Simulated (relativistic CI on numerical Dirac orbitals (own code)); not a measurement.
Calculated levels, Og XCIV

Computed by Dirac-Coulomb-Breit CI, orbitals from a KLI potential per configuration, model QED (radiative potential, 1s self-energy scaled to tabulated hydrogen-like ionisation energies up to Z = 110 and extrapolated), unscaled Slater integrals (own radial code, finite nucleus).

Configurations in the expansion (outside the closed core [Ne]): 3s2.3p6.3d7, 3s2.3p5.3d8, 3s2.3p4.3d9, 3s.3p6.3d8, 3s2.3p6.3d6.4s, 3p6.3d9, 3s.3p5.3d9, 3s2.3p6.3d6.4p, 3s2.3p6.3d6.4d, 3s2.3p4.3d8.4s, 3s2.3p5.3d7.4s, 3s2.3p6.3d5.4s2, 3s2.3p6.3d6.4f, 3s2.3p4.3d8.4p, 3s2.3p5.3d7.4p, 3s2.3p6.3d6.5s. Levels of other configurations are missing.

The lowest level is 3s2.3p6.3d7 4F_9/2, with 50 % of that term; Hund's rules for 3s2.3p6.3d7 give 4F with J = 9/2, in agreement.

| No. | Configuration | Term | J | E (eV) | % | Landé g | Lifetime (s) |
| --- | --- | --- | --- | --- | --- | --- | --- |
| 1 | 3s2.3p6.3d7 | 4F | 9/2 | 0.00 | 50 | 1.173 |  |
| 2 | 3s2.3p6.3d7 | 2P | 3/2 | 26.81 | 49 | 1.173 |  |
| 3 | 3s2.3p6.3d7 | 2D | 5/2 | 42.53 | 54 | 1.173 | 3.02e-02 |
| 4 | 3s2.3p6.3d7 | 4F | 7/2 | 615.50 | 79 | 1.133 | 3.34e-10 |
| 5 | 3s2.3p6.3d7 | 4F | 9/2 | 623.35 | 42 | 1.095 | 6.46e-10 |
| 6 | 3s2.3p6.3d7 | 4P | 3/2 | 636.07 | 38 | 1.034 | 3.44e-10 |
| 7 | 3s2.3p6.3d7 | 2H | 11/2 | 636.35 | 100 | 1.057 | 7.72e-09 |
| 8 | 3s2.3p6.3d7 | 4P | 5/2 | 640.27 | 50 | 1.330 | 6.37e-10 |
| 9 | 3s2.3p6.3d7 | 2P | 1/2 | 640.88 | 52 | 1.587 | 5.20e-10 |
| 10 | 3s2.3p6.3d7 | 2F | 7/2 | 655.14 | 66 | 1.034 | 3.11e-09 |
| 11 | 3s2.3p6.3d7 | 2F | 5/2 | 662.04 | 55 | 1.023 | 1.24e-09 |
| 12 | 3s2.3p6.3d7 | 2D | 3/2 | 699.53 | 88 | 0.800 | 1.27e-09 |
| 13 | 3s2.3p6.3d7 | 4F | 5/2 | 1242.43 | 72 | 1.049 | 1.99e-10 |
| 14 | 3s2.3p6.3d7 | 4P | 3/2 | 1252.23 | 37 | 1.111 | 2.29e-10 |
| 15 | 3s2.3p6.3d7 | 2H | 9/2 | 1253.86 | 54 | 0.984 | 3.82e-10 |
| 16 | 3s2.3p6.3d7 | 2G | 7/2 | 1258.98 | 49 | 1.000 | 3.81e-10 |
| 17 | 3s2.3p6.3d7 | 4P | 1/2 | 1261.48 | 52 | 1.690 | 3.09e-10 |
| 18 | 3s2.3p5.3d8 | 4G° | 11/2 | 1263.55 | 83 | 1.208 | 1.17e-12 |
| 19 | 3s2.3p5.3d8 | 2D° | 5/2 | 1286.93 | 54 | 1.182 | 2.62e-13 |
| 20 | 3s2.3p5.3d8 | 2F° | 7/2 | 1289.44 | 52 | 1.207 | 4.97e-13 |
| 21 | 3s2.3p5.3d8 | 4F° | 9/2 | 1297.17 | 56 | 1.191 | 1.01e-13 |
| 22 | 3s2.3p6.3d7 | 2D | 5/2 | 1309.77 | 61 | 1.145 | 3.49e-10 |
| 23 | 3s2.3p5.3d8 | 2P° | 1/2 | 1323.03 | 58 | 1.077 | 8.02e-14 |
| 24 | 3s2.3p5.3d8 | 2F° | 7/2 | 1347.26 | 46 | 1.194 | 4.68e-14 |
| 25 | 3s2.3p5.3d8 | 2P° | 3/2 | 1352.31 | 62 | 1.246 | 1.88e-13 |
| 26 | 3s2.3p5.3d8 | 2D° | 5/2 | 1353.23 | 58 | 1.144 | 8.55e-14 |
| 27 | 3s2.3p5.3d8 | 2P° | 3/2 | 1371.57 | 46 | 1.244 | 4.99e-14 |
| 28 | 3s2.3p6.3d7 | 2D | 3/2 | 1882.13 | 47 | 0.775 | 1.63e-10 |
| 29 | 3s2.3p5.3d8 | 4G° | 9/2 | 1890.92 | 62 | 1.136 | 2.57e-13 |
| 30 | 3s2.3p5.3d8 | 4F° | 7/2 | 1901.62 | 33 | 1.191 | 1.97e-13 |
| 31 | 3s2.3p5.3d8 | 2H° | 11/2 | 1922.94 | 83 | 1.087 | 2.37e-13 |
| 32 | 3s2.3p5.3d8 | 4P° | 5/2 | 1924.19 | 35 | 1.196 | 1.26e-13 |
| 33 | 3s2.3p5.3d8 | 2D° | 3/2 | 1925.27 | 43 | 1.021 | 1.00e-13 |
| 34 | 3s2.3p5.3d8 | 4D° | 5/2 | 1926.29 | 50 | 1.241 | 1.43e-13 |
| 35 | 3s2.3p5.3d8 | 2S° | 1/2 | 1926.98 | 38 | 1.464 | 1.00e-13 |
| 36 | 3s2.3p5.3d8 | 2G° | 7/2 | 1934.33 | 47 | 1.035 | 1.10e-13 |
| 37 | 3s2.3p5.3d8 | 2D° | 5/2 | 1954.12 | 38 | 1.154 | 6.06e-14 |
| 38 | 3s2.3p5.3d8 | 2G° | 7/2 | 1956.97 | 38 | 1.088 | 5.34e-14 |
| 39 | 3s2.3p5.3d8 | 2G° | 9/2 | 1962.41 | 67 | 1.059 | 5.41e-14 |
| 40 | 3s2.3p5.3d8 | 4S° | 3/2 | 1963.69 | 37 | 1.403 | 5.64e-14 |
| 41 | 3s2.3p5.3d8 | 2D° | 3/2 | 1981.75 | 55 | 0.990 | 7.08e-14 |
| 42 | 3s2.3p5.3d8 | 2F° | 5/2 | 1988.27 | 74 | 0.915 | 7.20e-14 |
| 43 | 3s2.3p5.3d8 | 2P° | 1/2 | 1993.72 | 68 | 0.638 | 7.64e-14 |
| 44 | 3s2.3p5.3d8 | 4D° | 3/2 | 2545.10 | 29 | 0.904 | 8.06e-14 |
| 45 | 3s2.3p5.3d8 | 2G° | 7/2 | 2557.04 | 37 | 0.987 | 7.88e-14 |

Energies count from the lowest computed level; ° marks odd parity; lifetimes are radiative, by E1, M1, E2, M2 decay to levels of this space only; some are left blank where a channel outside the calculation adds to the decay or the decay crosses a small, uncertain gap.

The mean weight of the leading LS term, summed over parents, in these 45 levels is 54 %, and that of the leading jj configuration (from the same eigenvectors) 100 %, so jj coupling describes them better and the LS labels are nominal.

At this charge energies of transitions that change n are usually good to better than 1 %, and those within a shell (Δn = 0) to a few per cent.

LS names give the leading component of a level, which can be under half, so a name can repeat, a term be missing and a line seem to break the LS rules.

The run behind this took 2 s on one thread (processor not recorded).
